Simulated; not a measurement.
Consider the ligand exchange at the Si–N bond: `N[SiH]1C=N1` + HBr → `Br[SiH]1C=N1` + NH₃.

Calculated with an electronic-structure code (gas phase, PBE0-D4/def2-TZVP geometries, no zero-point term in ΔE). CCSD(T)/CBS adds triple-zeta CCSD(T) − MP2 to the extrapolated MP2 energy (def2 sets, frozen cores). This one scheme is used for every species. Functionals use def2-TZVPP. B3LYP here is the variant with VWN-RPA as its local correlation; programs differ in this. For Br outer-core shells are correlated without core-valence functions, which leaves a few kJ/mol of doubt a bond. Scalar relativity is left out up to krypton. One conformer a species, not always the lowest.

(1) Is it downhill or uphill in electronic energy at CCSD(T)/CBS, and by how much? (An estimate is asked.)

(2) What do these levels give: revPBE-D4, PBE0-D4, B3LYP-D4, CAM-B3LYP-D4, ωB97X-V, ωB97M-V, B2PLYP, LC-ωPBE, CCSD/def2-SVP, HF/def2-QZVPP, HF/CBS(def2), MP2/CBS(def2)? (Estimate.)

Largest T1 diagnostic among the species: 0.013.

## Answers

(1) The calculation gave: Downhill: ΔE = -8.0 kcal/mol.

(2) The calculation gave: revPBE-D4 -9.3, PBE0-D4 -8.6, B3LYP-D4 -7.3, CAM-B3LYP-D4 -5.5, ωB97X-V -6.9, ωB97M-V -7.1, B2PLYP -7.2, LC-ωPBE -6.3, CCSD/def2-SVP -6.5, HF/def2-QZVPP -5.2, HF/CBS(def2) -5.1, MP2/CBS(def2) -8.9 kcal/mol.

At CCSD(T), def2-SVP lies +1.0 kcal/mol from the extrapolated value and def2-TZVPP +0.8 kcal/mol. From BLYP to BHLYP (50 % exact exchange), in def2-TZVPP and without D4, ΔE moves by +1.6 kcal/mol. Leaving LDA and LC-ωPBE aside and taking each functional with its dispersion term where it has one, the values, not all of them listed here, spread over 3.8 kcal/mol, from PBE-D4 to CAM-B3LYP-D4. LDA lies +2.4 kcal/mol from PBE without D4.

Wall-clock times of runs on species here (2 to 8 atoms): revPBE-D4/def2-TZVPP single point (4 runs), 0.56 to 2 s each; CAM-B3LYP-D4/def2-TZVPP single point (4 runs), 0.53 to 3.2 s each; wB97M-V/def2-TZVPP single point (4 runs), 1.5 to 11 s each; PBE0-D4/def2-TZVP vibrational analysis (4 runs), 3.5 s to 1.7 min each. They ran on 2 threads of various AMD EPYC, Arm Neoverse and Intel Xeon processors. The hosts were shared, so the times are rough. The program was a development build.
